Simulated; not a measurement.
Isolated molecules relaxed with PBE0-D4/def2-TZVP; ΔE leaves out vibrations. CBS: MP2 limit from def2 TZ/QZ plus the TZ coupled-cluster correction, frozen cores. DFT in def2-TZVPP. B3LYP here is the variant with VWN-RPA as its local correlation; programs differ in this. For Ga, Ge, Se outer-core shells are correlated without core-valence functions, which leaves a few kJ/mol of doubt a bond. Scalar relativity is left out up to krypton. Each species was taken in one conformer, which may not be the lowest.

Reaction (formal exchange of groups at a C–Ge bond): `C[CH2][Ge][F]` + `[GaH2][SeH]` → `C[CH2][GaH][SeH]` + `[F][GeH]`

`C[CH2][Ge][F]`:

```xyz
9

C    -0.235   -0.877   -0.261
C     0.388    0.501   -0.429
Ge    0.609    1.619    1.203
F    -0.698    0.883    2.137
H    -1.190   -0.815    0.264
H    -0.409   -1.363   -1.225
H     0.410   -1.537    0.325
H    -0.237    1.134   -1.081
H     1.362    0.454   -0.933
```

`[GaH2][SeH]`:

Cartesian coordinates in Å:
```
Ga 0.439 -0.022 0.577
Se -1.408 -0.565 -0.722
H 1.467 1.006 0.010
H 0.514 -0.746 1.956
H -1.012 0.326 -1.821
```

`C[CH2][GaH][SeH]`:

```xyz
11

C     0.939   -0.292   -0.911
C     0.458   -0.739    0.461
Ga   -1.087    0.236    1.201
Se   -2.057    1.970   -0.022
H     0.157   -0.396   -1.667
H     1.797   -0.881   -1.249
H     1.249    0.757   -0.908
H     0.180   -1.799    0.453
H     1.260   -0.657    1.204
H    -1.777   -0.026    2.582
H    -1.119    1.827   -1.144
```

`[F][GeH]`:

```xyz
3

F    -0.559   -1.091   -0.498
Ge   -0.311    0.197    0.671
H     0.870    0.894   -0.172
```

```csv
level,ΔE (kcal/mol),difference from CCSD(T)/CBS
PBE0-D4,3.0,0.4
ωB97X-V,3.1,0.5
ωB97M-V,3.0,0.4
B2PLYP,3.1,0.5
PBE,3.5,0.9
r2SCAN,3.8,1.2
B3LYP,3.4,0.8
HF/def2-TZVPP,3.4,0.8
MP2/def2-TZVPP,2.5,-0.1
CCSD/def2-TZVPP,2.6,0.0
CCSD(T)/def2-TZVPP,2.5,-0.1
HF/def2-QZVPP,3.5,0.9
MP2/def2-QZVPP,2.6,0.0
SCS-MP2/def2-QZVPP,2.6,0.0
HF/CBS(def2),3.5,0.9
MP2/CBS(def2),2.6,0.0
CCSD(T)/CBS,2.6,0
```

Largest T1 diagnostic among the species: 0.014.

In def2-TZVPP, CCSD(T) changes the Hartree–Fock value by −0.9 kcal/mol (the triples alone add −0.0 kcal/mol) and MP2 changes it by −0.9 kcal/mol. The D4 term adds −0.7 kcal/mol with B3LYP and −0.5 kcal/mol with PBE0; it sums over pairs of atoms, weighted by their polarisabilities, and B3LYP, whose exchange is more repulsive, gets the larger term.

CCSD(T)/CBS has its own doubt, a few kJ/mol and more with outer-core shells, so smaller differences from it don't rank the levels.

Wall times of runs on species here (3 to 11 atoms): PBE0-D4/def2-TZVPP single point (4 runs), 1.1 to 4.1 s each on 2 to 4 threads; B97M-V/def2-TZVPP single point (3 runs), 3.6 to 7 s each on 2 to 4 threads; wB97M-V/def2-TZVPP single point (4 runs), 4.4 to 15 s each on 2 to 4 threads; PBE0-D4/def2-TZVP relaxation (4 runs), 8.5 to 39 s each on 2 to 4 threads; CCSD(T)/def2-QZVPP single point, 29 s on 2 threads; CCSD(T)/def2-TZVPP single point (4 runs), 3.3 s to 4.4 min each on 2 to 4 threads. They ran on Arm Neoverse V1 or Arm Neoverse V2 (where recorded). Some hosts were shared with other jobs. The program was a development build.
